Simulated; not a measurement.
Cost and result for the atomization energy of `CB1[SiH2]C[SiH2]1` (14 atoms, 14 bonds).

| atom | x (Å) | y (Å) | z (Å) |
| --- | --- | --- | --- |
| C1 | -1.127 | 0.836 | 1.905 |
| B2 | -0.343 | 0.309 | 0.686 |
| Si3 | 0.588 | -1.409 | 0.099 |
| C4 | 0.467 | -0.822 | -1.704 |
| Si5 | 0.261 | 0.981 | -1.142 |
| H6 | -1.604 | 0.075 | 2.525 |
| H7 | -1.826 | 1.650 | 1.700 |
| H8 | -0.330 | 1.278 | 2.531 |
| H9 | 0.060 | -2.774 | 0.393 |
| H10 | 2.012 | -1.365 | 0.549 |
| H11 | -0.473 | -1.177 | -2.140 |
| H12 | 1.280 | -1.065 | -2.387 |
| H13 | 1.605 | 1.622 | -1.001 |
| H14 | -0.572 | 1.862 | -2.015 |

Charge 0, multiplicity 1. All single points use the PBE0-D4/def2-TZVP geometry. Program: an electronic-structure code. All runs use 4 threads of an Arm Neoverse V1 on a shared host. Times are those of one run each, without the atoms' runs, and a repeat can differ threefold. Electronic energies, without spin–orbit coupling; frozen cores. CCSD(T)/CBS adds CCSD(T) − MP2 in def2-TZVPP to the MP2 limit, and its time is that of the two runs behind it. T1 = 0.013. B3LYP takes the VWN-RPA correlation (the form of Gaussian; ORCA's B3LYP/G).

CCSD(T)/CBS is a level of theory with its own doubt, some kJ/mol a heavy atom from the limit and from the frozen cores, so smaller differences don't rank the functionals.

| level | functions | wall time |
| --- | --- | --- |
| PBE-D4/def2-TZVPP (with forces) | 303 | 5 s |
| PBE0-D4/def2-TZVPP | 303 | 6.5 s |
| r2SCAN-D4/def2-TZVPP (with forces) | 303 | 9 s |
| B3LYP-D4/def2-TZVPP (with forces) | 303 | 11 s |
| B2PLYP/def2-TZVPP | 303 | 11 s |
| ωB97X-V/def2-TZVPP | 303 | 14 s |
| ωB97M-V/def2-TZVPP (with forces) | 303 | 22 s |
| MP2/def2-QZVPP | 581 | 57 s |
| CCSD(T)/def2-TZVPP | 303 | 16 min |
| CCSD(T)/CBS(def2) | – | 17 min |

Problem. What atomization energy does each give, and how far from CCSD(T)/CBS? (Estimate.)

Solution. The calculation gave: 
| level | atomization (kJ/mol) | difference from CCSD(T)/CBS | per bond |
| --- | --- | --- | --- |
| PBE-D4/def2-TZVPP (with forces) | 4947.7 | 57.6 | 4.1 |
| PBE0-D4/def2-TZVPP | 4919.7 | 29.6 | 2.1 |
| r2SCAN-D4/def2-TZVPP (with forces) | 4928.9 | 38.8 | 2.8 |
| B3LYP-D4/def2-TZVPP (with forces) | 4902.0 | 11.9 | 0.8 |
| B2PLYP/def2-TZVPP | 4838.4 | -51.7 | -3.7 |
| ωB97X-V/def2-TZVPP | 4930.4 | 40.3 | 2.9 |
| ωB97M-V/def2-TZVPP (with forces) | 4915.0 | 24.9 | 1.8 |
| MP2/def2-QZVPP | 4865.1 | -25.0 | -1.8 |
| CCSD(T)/def2-TZVPP | 4778.6 | -111.5 | -8.0 |
| CCSD(T)/CBS(def2) | 4890.1 | 0.0 | 0.0 |

In def2-TZVPP, CCSD(T) changes the Hartree–Fock value by +1034.0 kJ/mol (the triples alone add +55.4 kJ/mol) and MP2 changes it by +1054.8 kJ/mol; breaking electron pairs costs correlation energy, which Hartree–Fock lacks. From PBE to PBE0 (25 % exact exchange), in def2-TZVPP and without D4, the atomization energy moves by −23.3 kJ/mol: exact exchange takes away binding that semilocal exchange gives to molecules. The D4 term adds +52.8 kJ/mol with B3LYP and +27.9 kJ/mol with PBE0; it sums over pairs of atoms, weighted by their polarisabilities, and B3LYP, whose exchange is more repulsive, gets the larger term.
